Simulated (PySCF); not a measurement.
**Radial density of Rn⁷²⁺ (radon, charge +72)**

UHF, [Ne] 3s2 3p2, high-spin 3P determinant. Calculation: PySCF 2.14, in an uncontracted even-tempered set (16 s from 23 bohr⁻², ratio 2.5; 10 p from 30 bohr⁻², ratio 2.5; 4 d from 110 bohr⁻², ratio 2.7; 4 f from 170 bohr⁻², ratio 2.7); the non-relativistic Hamiltonian (point nucleus).

```json
{"r (bohr)": "0.000277", "4πr²ρ (e/bohr)": "0.4210", "4πr²(ρα − ρβ)": "0.0000"}
{"r (bohr)": "0.000466", "4πr²ρ (e/bohr)": "1.153", "4πr²(ρα − ρβ)": "0.0000"}
{"r (bohr)": "0.000783", "4πr²ρ (e/bohr)": "3.088", "4πr²(ρα − ρβ)": "0.0001"}
{"r (bohr)": "0.00132", "4πr²ρ (e/bohr)": "7.971", "4πr²(ρα − ρβ)": "0.0004"}
{"r (bohr)": "0.00222", "4πr²ρ (e/bohr)": "19.32", "4πr²(ρα − ρβ)": "0.0024"}
{"r (bohr)": "0.00373", "4πr²ρ (e/bohr)": "42.17", "4πr²(ρα − ρβ)": "0.0153"}
{"r (bohr)": "0.00627", "4πr²ρ (e/bohr)": "77.26", "4πr²(ρα − ρβ)": "0.0950"}
{"r (bohr)": "0.0105", "4πr²ρ (e/bohr)": "106.8", "4πr²(ρα − ρβ)": "0.5167"}
{"r (bohr)": "0.0177", "4πr²ρ (e/bohr)": "102.4", "4πr²(ρα − ρβ)": "2.1480"}
{"r (bohr)": "0.0298", "4πr²ρ (e/bohr)": "99.81", "4πr²(ρα − ρβ)": "5.3730"}
{"r (bohr)": "0.0502", "4πr²ρ (e/bohr)": "133.1", "4πr²(ρα − ρβ)": "4.0863"}
{"r (bohr)": "0.0844", "4πr²ρ (e/bohr)": "70.22", "4πr²(ρα − ρβ)": "0.8472"}
{"r (bohr)": "0.142", "4πr²ρ (e/bohr)": "35.66", "4πr²(ρα − ρβ)": "15.5807"}
{"r (bohr)": "0.239", "4πr²ρ (e/bohr)": "10.67", "4πr²(ρα − ρβ)": "4.7487"}
{"r (bohr)": "0.402", "4πr²ρ (e/bohr)": "0.1353", "4πr²(ρα − ρβ)": "0.0452"}
```

A non-relativistic calculation at this Z misses sizeable relativistic shifts. Spin-orbit coupling is strong in this species (close to jj coupling), so the high-spin LS determinant is a model state, not a physical level.
